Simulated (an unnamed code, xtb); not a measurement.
One start relaxed at several levels (xtb for GFN2-xTB, else the unnamed code in def2-TZVP; the unnamed code runs restricted): C2H8OSi (intended: SMILES CC[SiH2]O), force-field geometry of the drawing.

```xyz
12

C     -0.2728    -0.5872     1.3811
C      0.0124    -0.8413    -0.0931
Si     0.6175     0.7180    -0.9390
O     -0.5874     1.9365    -0.8408
H     -0.6235    -1.5268     1.8574
H     -1.0645     0.1838     1.4949
H      0.6491    -0.2493     1.9008
H      0.7904    -1.6272    -0.1915
H     -0.9138    -1.1883    -0.5979
H      1.8441     1.1880    -0.2783
H      0.9059     0.4257    -2.3510
H     -1.3574     1.5681    -1.3427
```
Charge 0, spin multiplicity 1.

Bonds are judged by distance (1.2 times the sum of covalent radii, 1.32 for bridging hydrogen, 1.5 where pieces are held stiffly; atoms across a flat four-ring of two O, N, S or halogen bridges, and doubly bridged s-block atoms, are not joined).

```csv
level,first stationary point,lowering from it (kcal/mol),final structure,point group,C–C bonds (Å),C–Si bonds (Å),O–Si bonds (Å),lowest mode (cm⁻¹),"rough cost (core-s, shared machine)"
GFN2-xTB,minimum,0.0,same bonds,C1,1.526,1.906,1.628,70,-
PBE,minimum,0.0,same bonds,C1,1.536,1.882,1.672,89,400
PBE0,minimum,0.0,same bonds,C1,[?],[?],[?],91,600
```

Problem. Estimate the withheld PBE0 entries.

Solution. 
- PBE0, C–C bonds (Å): 1.527
- PBE0, C–Si bonds (Å): 1.869
- PBE0, O–Si bonds (Å): 1.653

GFN2-xTB: Another start of this set ends 0.69 kcal/mol lower at this level (same bonds; that end against this one: sorted bond angles differing by up to 9°; C–C–Si–O torsions 180° against 57°; Cs).
PBE: Another start of this set ends 0.40 kcal/mol lower at this level (same bonds; that end against this one: another conformation, C–Si–O–H torsions 175° against 72°; C1).
PBE0: Another start of this set ends 0.48 kcal/mol lower at this level (same bonds; that end against this one: another conformation, C–Si–O–H torsions 175° against 73°; C1).
